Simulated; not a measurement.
Computed with an electronic-structure code on PBE0-D4/def2-TZVP structures; ΔE is electronic, products minus reactants. CCSD(T)/CBS is the MP2 limit (def2-TZVPP, def2-QZVPP) plus CCSD(T) − MP2 in def2-TZVPP, frozen cores. This one scheme is used for every species. Functionals use def2-TZVPP. B3LYP here is the variant with VWN-RPA as its local correlation; programs differ in this. def2 core potentials past Kr. For In outer-core shells are correlated without core-valence functions, which leaves a few kJ/mol of doubt a bond. Each species was taken in one conformer, which may not be the lowest.

Reaction (ligand exchange at the In–C bond): `C[C](=O)[InH2]` + `N=C=O` → `O=C=[N][InH2]` + acetaldehyde

```
             level  ΔE (kcal/mol)  difference from CCSD(T)/CBS
            PBE-D4          -20.3                          5.4
            B97M-V          -24.4                          1.3
          B3LYP-D4          -23.6                          2.1
        r2SCANh-D4          -23.9                          1.8
      CAM-B3LYP-D4          -25.2                          0.5
            B2PLYP          -25.4                          0.3
          PBE-QIDH          -26.3                         -0.6
              BLYP          -21.7                          4.0
            r2SCAN          -23.1                          2.6
              PBE0          -23.7                          2.0
           r2SCAN0          -25.2                          0.5
           LC-ωPBE          -25.7                          0.0
       HF/def2-SVP          -32.8                         -7.1
      MP2/def2-SVP          -28.2                         -2.5
CCSD(T)/def2-TZVPP          -25.5                          0.2
SCS-MP2/def2-QZVPP          -27.7                         -2.0
       CCSD(T)/CBS          -25.7                            0
```

Largest T1 diagnostic among the species: 0.018.

From r2SCAN to r2SCAN0 (25 % exact exchange), in def2-TZVPP and without D4, ΔE moves by −2.1 kcal/mol. In def2-TZVPP, CCSD(T) changes the Hartree–Fock value by +6.8 kcal/mol (the triples alone add +1.2 kcal/mol) and MP2 changes it by +5.6 kcal/mol. Leaving LDA and LC-ωPBE aside and taking each functional with its dispersion term where it has one, the values, not all of them listed here, spread over 6.8 kcal/mol, from BHLYP-D4 to PBE-D4. LDA lies +1.4 kcal/mol from PBE without D4.

CCSD(T)/CBS has its own doubt, a few kJ/mol and more with outer-core shells, so smaller differences from it don't rank the levels.

Wall-clock times of runs on species here (4 to 9 atoms): CCSD(T)/def2-SVP single point (4 runs), 0.55 to 14 s each on 2 to 4 threads; PBE-D4/def2-TZVPP single point (4 runs), 0.7 to 6 s each on 2 to 4 threads; CAM-B3LYP-D4/def2-TZVPP single point (4 runs), 0.9 to 8.5 s each on 2 to 4 threads; B97M-V/def2-TZVPP single point (4 runs), 1.7 to 23 s each on 2 to 4 threads; PBE0-D4/def2-TZVP relaxation (4 runs), 12 s to 4.1 min each on 2 to 4 threads; CCSD(T)/def2-QZVPP single point, 28 s on 2 threads. They ran on various Arm Neoverse and Intel Xeon processors (where recorded). Some hosts were shared with other jobs. The program was a development build.
